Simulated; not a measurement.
Reactions of C3H8OSi (`CC[SiH]1CO1`).

Calculated with an electronic-structure code (gas phase, PBE0-D4/def2-TZVP geometries, no zero-point term in ΔE). CBS: MP2 limit from def2 TZ/QZ plus the TZ coupled-cluster correction, frozen cores. This one scheme is used for every species, atoms too. For atomizations the MP2-based limit and the directly extrapolated one differ by several kJ/mol either way, and by 10 to 25 for some Ge, Se and Sn compounds, so smaller differences from it don't rank the levels. Functionals use def2-TZVPP. Open shells (•) are unrestricted, without spin–orbit coupling. Spin–orbit coupling would lower the free atoms: a little for C, O, Si. Bonds to Se are less sure, by a few kJ/mol each and by 10 to 20 or more in all where they break to atoms, as the def2 sets lack core-valence functions. Scalar relativity is left out up to krypton. Each species was taken in one conformer, which may not be the lowest.

```json
{"reaction": "`CC[SiH]1CO1` → `OC1([SiH3])CC1`", "CCSD(T)/CBS(def2) (kJ/mol)": "104"}
{"reaction": "`CC[SiH]1CO1` + `N[SiH3]` → `[SiH3]N[SiH]1CO1` + `CC`", "CCSD(T)/CBS(def2) (kJ/mol)": "-85"}
{"reaction": "`CC[SiH]1CO1` → `C[Si]1(C)CO1`", "CCSD(T)/CBS(def2) (kJ/mol)": "?"}
{"reaction": "`CC[SiH]1CO1` → `CC(C)O[SiH]`", "CCSD(T)/CBS(def2) (kJ/mol)": "6"}
{"reaction": "`CC[SiH]1CO1` → `C=CCO[SiH3]`", "CCSD(T)/CBS(def2) (kJ/mol)": "-12"}
{"reaction": "`CC[SiH]1CO1` → `C[SiH2]CC=O`", "CCSD(T)/CBS(def2) (kJ/mol)": "-23"}
{"reaction": "`CC[SiH]1CO1` + `O[SiH](F)S` → `CO[SiH](F)S` + `C[SiH]1CO1`", "CCSD(T)/CBS(def2) (kJ/mol)": "48"}
{"reaction": "`CC[SiH]1CO1` + H₂Se → `[SeH][SiH]1CO1` + `CC`", "CCSD(T)/CBS(def2) (kJ/mol)": "?"}
{"reaction": "`CC[SiH]1CO1` → 3 C• + 8 H• + O• + Si•", "CCSD(T)/CBS(def2) (kJ/mol)": "?"}
{"reaction": "`CC[SiH]1CO1` + H–F → `F[SiH]1CO1` + `CC`", "CCSD(T)/CBS(def2) (kJ/mol)": "-141"}
```

Problem. Fill in the missing values. (An estimate is asked.)

Solution. The calculation gave: `CC[SiH]1CO1` → `C[Si]1(C)CO1`: -62.8 kJ/mol; `CC[SiH]1CO1` + H₂Se → `[SeH][SiH]1CO1` + `CC`: -73.0 kJ/mol; `CC[SiH]1CO1` → 3 C• + 8 H• + O• + Si•: +4958.8 kJ/mol.

Largest T1 diagnostic: 0.014, for `CC(C)O[SiH]`.

Wall-clock times of runs on species here (2 to 13 atoms): PBE0-D4/def2-TZVPP single point (16 runs), 0.15 to 5.5 s each; PBE0-D4/def2-TZVP relaxation (16 runs), 0.76 to 60 s each; CCSD(T)/def2-TZVPP single point (16 runs), 0.25 s to 5.8 min each; PBE0-D4/def2-TZVP vibrational analysis (14 runs), 1.2 s to 5.2 min each. They ran on 2 to 4 threads of various AMD EPYC, Arm Neoverse and Intel Xeon processors (where recorded). Some hosts were shared, and the program was a development build.
